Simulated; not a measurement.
System: CH3F3GeO, charge 0, multiplicity 1. 
Structure (B3LYP-D3(BJ)/def2-TZVP minimum search):
```xyz
9

C     -2.4285    -0.3701    -0.0785
O     -1.1409    -0.7057    -0.6232
Ge     0.3024     0.0298    -0.0081
F      0.2950     1.7382    -0.1730
F      0.5439    -0.2845     1.6618
F      1.6404    -0.5861    -0.8688
H     -3.1567    -0.9606    -0.6307
H     -2.6492     0.6903    -0.2136
H     -2.4872    -0.6265     0.9808
```

Total electronic energies in hartree. Correlated levels leave the core frozen unless marked. Spin-orbit coupling is left out. Frozen are the shells of the preceding noble gas and the d and f shells that filled before the atom's block. Non-relativistic. CBS(X,Y): correlation extrapolated as X^-3; Hartree-Fock from the larger set.

```csv
level,program,energy (Eh)
PBE-D4/def2-TZVPD,unnamed code + dftd4,(withheld)
B97M-V/def2-TZVPD,unnamed code,(withheld)
B3LYP-D3(BJ)/def2-TZVPD,unnamed code + dftd3,-2492.04500
PBE0/def2-TZVP,unnamed code,-2491.30934
r2SCAN0/def2-TZVPD,unnamed code,-2491.72434
RPA@PBE/cc-pVTZ,unnamed code,(withheld)
SCS-MP2/cc-pVTZ,unnamed code,-2489.75678
CCSD(T)/cc-pVDZ,unnamed code,-2489.29134
"CCSD(T)/CBS(aug-cc-pVTZ,aug-cc-pVQZ)",unnamed code,-2490.0659
```

Fill in the missing entries.


- PBE-D4/def2-TZVPD, energy (Eh): -2491.26559
- B97M-V/def2-TZVPD, energy (Eh): -2491.47075
- RPA@PBE/cc-pVTZ, energy (Eh): -2490.35791
